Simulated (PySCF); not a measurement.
Work out the structure from these simulated measurements.

Formula: C7H16N2Si.

- Dipole: 1.88 D [B3LYP/pcSseg-1]
- NMR, other nuclei: isotropic shieldings of nuclei other than C and H, by class: 116 (1 N), 179 (1 N), 392 (1 Si) ppm [GIAO B3LYP/pcSseg-1]
- Rotational structure: rotational constants A, B, C: 1.314, 1.060, 0.788 GHz [PBE0-D3(BJ)/def2-SVP]
- 1H NMR: chemical shifts (computed TMS as zero) by class: 4.68 (3 H), 3.47 (1 H), 3.09 (1 H), 3.01 (1 H), 2.09 (1 H), 1.89 (1 H), 1.44 (1 H), 0.95 (3 H), 0.89 (1 H), 0.44 (1 H), 0.42 (1 H), 0.34 (1 H) ppm [GIAO B3LYP/pcSseg-1]
- 13C NMR: chemical shifts (computed TMS as zero) by class: 64.5 (1 C), 48.5 (1 C), 37.8 (1 C), 33.8 (1 C), 23.7 (1 C), 9.3 (1 C), 7.1 (1 C) ppm [GIAO B3LYP/pcSseg-1]

Gas-phase values; electronic properties from PySCF, density fitting. Levels stand in brackets. The structure is a single PBE0-D3(BJ)/def2-SVP conformer in the gas phase; no vibrational or solvent corrections. NMR classes are plain means over equivalent atoms (diastereotopic ones count apart unless rotation or inversion swaps them), as if these changed places fast.

Q: Propose a structure and show how it fits.

A: Numbering: `[CH3:1][C@H:2]1[CH2:3][CH2:4][N:5]([SiH3:6])[N:7]1[CH:8]1[CH2:9][CH2:10]1`. Its formula, C7H16N2Si, gives 2 degrees of unsaturation: 2 rings and 0 π bonds in the structure found. 7 carbons fall into 7 classes; from least to most shielded: ring sp3 carbon bound to nitrogen [C2] (64.5 ppm), ring sp3 carbon bound to nitrogen [C4] (48.5 ppm), ring sp3 carbon bound to nitrogen [C8] (37.8 ppm), ring CH2 carbon [C3] (33.8 ppm), methyl carbon [C1] (23.7 ppm), three-membered-ring carbon [C10] (9.3 ppm), three-membered-ring carbon [C9] (7.1 ppm). Hydrogen classes from least to most shielded: 3 H on an SiH3 silicon, Si6 (4.68 ppm), 1 H on an sp3 carbon bound to nitrogen, C4 (3.47 ppm), 1 H on an sp3 carbon bound to nitrogen, C2 (3.09 ppm), 1 H on an sp3 carbon bound to nitrogen, C4 (3.01 ppm), 1 H on a ring CH2 carbon, C3 (2.09 ppm), 1 H on an sp3 carbon bound to nitrogen, C8 (1.89 ppm), 1 H on a ring CH2 carbon, C3 (1.44 ppm), 3 H on a methyl carbon, C1 (0.95 ppm), 1 H on a three-membered-ring carbon, C10 (0.89 ppm), 1 H on a three-membered-ring carbon, C10 (0.44 ppm), 1 H on a three-membered-ring carbon, C9 (0.42 ppm), 1 H on a three-membered-ring carbon, C9 (0.34 ppm). The other shieldings belong to: 116 ppm, hydrazine nitrogen [N7]; 179 ppm, hydrazine nitrogen [N5]; 392 ppm, SiH3 silicon [Si6]. The optimised geometry has point group C1 and is an asymmetric top. Structure: `C[C@H]1CCN([SiH3])N1C1CC1`. Computed isomers that give other values at the same levels: `CC(C)C1=NN([SiH3])C[C@@H]1C` (rotational constant A: 1.613 GHz; this holds for the one conformer computed); `C1CCC([SiH]2NCCN2)C1` (rotational constant A: 2.870 GHz; this holds for the one conformer computed); `CC(C)C1=NN(C)C[C@H]1[SiH3]` (smallest rotational constant: 0.657 GHz; this holds for the one conformer computed). The assignments are read from this structure; whether some other isomer fits the data as well wasn't checked. The mirror image fits equally.

Wall times with 26 atoms in the input: B3LYP/pcSseg-1 NMR shielding, 74 s; PBE0-D3(BJ)/def2-SVP geometry optimisation (4 runs), 6.7 to 10 min each. They ran on one thread of various Arm Neoverse and Intel Xeon processors. Each time covers all that its run computed. The hosts were shared, so the times are rough.
